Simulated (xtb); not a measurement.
FNa, triplet, at the geometry of the source list (GFN-xTB shapes and energies of metal compounds can be far from the true ones) (a higher spin typed on purpose: for a closed-shell molecule this is an excited state). Base run: GFN2-xTB in xtb.

Geometry (Å):
```xyz
2

Na    -0.4682    -0.3861    -0.6325
F      0.4682     0.3861     0.6325
```
Charge 0, spin multiplicity 3.
All else is at xtb's defaults.
Base energy -4.75056 Eh.

Variants of this job, named by their change:

```csv
change,ΔE vs base (kcal/mol),SCF cycles,dipole (D)
base,0.000,13,4.28
charge = 0; multiplicity = 1,-158.5,9,7.27
charge = -1; multiplicity = 2,-204.8,9,-
charge = 0; multiplicity = 7,943.4,40,15.77
charge = 2; multiplicity = 3,942.6,10,-
charge = 0; multiplicity = 5,464.2,57,13.10
charge = 1; multiplicity = 4,582.0,25,-
charge = 1; multiplicity = 2,207.9,8,-
```

All states are at the same geometry, so the differences are vertical. In GFN-xTB differences between charges lack an empirical shift and aren't ionisation energies, and spin states lack spin polarisation.
